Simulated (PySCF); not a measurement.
Isomers of C5H6O2, one conformer each; single-point electronic energies without zero-point terms and without any empirical dispersion term.

Computed with PySCF at wB97X-D/pcSseg-2, non-relativistic, each on one gas-phase PBE0-D3(BJ)/def2-TZVP geometry that isn't relaxed in the solvent. The solvent is an IEF-PCM continuum (Bondi radii, 1.10 Å for H, scaled by 1.2). The model holds no explicit solvent molecules, cavitation or dispersion.

```csv
isomer,"relative energy, gas (kcal/mol)",dipole (D)
`c1ccoc1CO`,0.0,1.62
`OCc1ccoc1`,2.5,1.63
`COc1ccco1`,8.0,1.10
`COc1ccoc1`,10.8,0.98
```

Problem. How do the relative energies look in chloroform (ε = 4.711)?

Solution. 
| isomer | relative energy, solvent (kcal/mol) | E(solvent) − E(gas) (kcal/mol) | dipole in solvent (D) |
| --- | --- | --- | --- |
| `c1ccoc1CO` | 0.0 | -4.4 | 1.90 |
| `OCc1ccoc1` | 2.2 | -4.8 | 1.93 |
| `COc1ccco1` | 9.6 | -2.8 | 1.31 |
| `COc1ccoc1` | 12.1 | -3.2 | 1.17 |

The order is unchanged. Conformers: `[OH:1][CH2:2][c:3]1[cH:4][cH:5][cH:6][o:7]1` with H–O1–C2–C3 -57°, O1–C2–C3–C4 -110°; `[OH:1][CH2:2][c:3]1[cH:4][cH:5][o:6][cH:7]1` with H–O1–C2–C3 47°, O1–C2–C3–C4 -84°; `[CH3:1][O:2][c:3]1[cH:4][cH:5][cH:6][o:7]1` with C1–O2–C3–C4 174°; `[CH3:1][O:2][c:3]1[cH:4][cH:5][o:6][cH:7]1` with C1–O2–C3–C4 -179°. `OCc1ccoc1` gains most from the continuum, and it has the largest gas-phase dipole. The gains span 2.0 kcal/mol, the gas-phase energies 10.8 kcal/mol.

Timing: 8 timed runs behind this (wB97X-D/pcSseg-2 NMR shielding; inputs of 13 atoms) needed 45 s to 1.9 min of wall time each (median 70 s), on one thread of various Arm Neoverse and Intel Xeon processors. The hosts were shared, so the times are rough.
